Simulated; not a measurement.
Consider the ligand exchange at the Si–O bond: `C=C[Si@@H](O)O[Si@@H](C)O` + HI → `C=C[SiH](O)I` + `C[SiH](O)O`.

Isolated molecules relaxed with PBE0-D4/def2-TZVP; ΔE leaves out vibrations. CBS: MP2 limit from def2 TZ/QZ plus the TZ coupled-cluster correction, frozen cores. Functionals use def2-TZVPP. Elements past krypton have def2 core potentials. For I outer-core shells are correlated without core-valence functions, which leaves a few kJ/mol of doubt a bond. One conformer a species, not always the lowest.

| level | ΔE (kJ/mol) |
| --- | --- |
| PBE0-D4 | 28.8 |
| ωB97M-V | 39.9 |
| MP2/def2-QZVPP | 29.0 |
| HF/CBS(def2) | 49.9 |

(1) What does CCSD(T)/CBS give? (Estimate.)

Largest T1 diagnostic among the species: 0.012.

Results:

(1) The calculation gave: +35.4 kJ/mol. The listed levels differ from it by -6.6, 4.5, -6.4, 14.5 kJ/mol.

From PBE to PBE0 (25 % exact exchange), in def2-TZVPP and without D4, ΔE moves by +4.5 kJ/mol. In def2-TZVPP, CCSD(T) changes the Hartree–Fock value by −3.8 kJ/mol (the triples alone add −2.0 kJ/mol) and MP2 changes it by −14.5 kJ/mol. The D4 term adds +5.3 kJ/mol with B3LYP and +3.7 kJ/mol with PBE0; it sums over pairs of atoms, weighted by their polarisabilities, and B3LYP, whose exchange is more repulsive, gets the larger term.

B3LYP here is the variant with VWN-RPA as its local correlation; programs differ in this.

CCSD(T)/CBS has its own doubt, a few kJ/mol and more with outer-core shells, so smaller differences from it don't rank the levels.

Wall-clock times of runs on species here (2 to 18 atoms): PBE0-D4/def2-TZVPP single point (4 runs), 0.35 to 3.8 s each on 2 to 4 threads, plus one NVIDIA H100 GPU for one of the runs; PBE0-D4/def2-TZVP vibrational analysis (3 runs), 3.6 s to 2.5 min each on 2 to 4 threads. The processor was Arm Neoverse V2 (where recorded). Some hosts and some GPUs were shared, and the program was a development build.
